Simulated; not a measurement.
All-electron atom: Am73+ in [Ar] 3d4. Method: non-relativistic Kohn-Sham, LB94 model potential, spin-polarised, spherical densities, point nucleus; open shells are filled with parallel spins first (spin-orbit coupling, left out, can overturn this in heavy ions); relativity is left out, which matters for an element this heavy; computed with a radial shooting solver on a logarithmic mesh with Libxc functionals.

Radial electron density D(r) = 4 pi r^2 rho(r):

```
   r/bohr * D(r) (the largest magnitude, 162, reaches the edge; | marks zero)
 0.001021 | *
 0.001133 |  *
 0.001267 |  *
 0.001406 |   *
 0.001572 |    *
 0.001759 |     *
 0.001952 |      *
 0.002183 |       *
 0.002422 |         *
 0.002709 |           *
  0.00303 |             *
 0.003362 |               *
 0.003761 |                 *
 0.004173 |                    *
 0.004668 |                       *
 0.005221 |                          *
 0.005793 |                             *
 0.006479 |                                *
  0.00719 |                                  *
 0.008042 |                                     *
 0.008995 |                                       *
 0.009981 |                                        *
  0.01116 |                                         *
  0.01239 |                                         *
  0.01385 |                                        *
   0.0155 |                                       *
   0.0172 |                                      *
  0.01923 |                                      *
  0.02151 |                                     *
  0.02387 |                                      *
   0.0267 |                                        *
  0.02963 |                                           *
  0.03314 |                                               *
  0.03706 |                                                  *
  0.04113 |                                                     *
    0.046 |                                                      *
  0.05104 |                                                     *
  0.05709 |                                                 *
  0.06386 |                                            *
  0.07085 |                                      *
  0.07925 |                                 *
  0.08794 |                               *
  0.09836 |                               *
     0.11 |                                *
   0.1221 |                                  *
   0.1365 |                                 *
   0.1515 |                              *
   0.1695 |                         *
   0.1895 |                 *
   0.2103 |           *
   0.2352 |      *
    0.261 |  *
    0.292 |*
   0.3266 *
   0.3624 *
   0.4053 *
   0.4497 *
    0.503 *
```

D(r) has 3 maxima, at r = 0.0119, 0.0456, 0.127 bohr, and minima at 0.0207, 0.0938 bohr, inside which lie 1.94, 11.30 electrons.

The run behind this took 0.1 s (wall time) on one thread (processor not recorded).
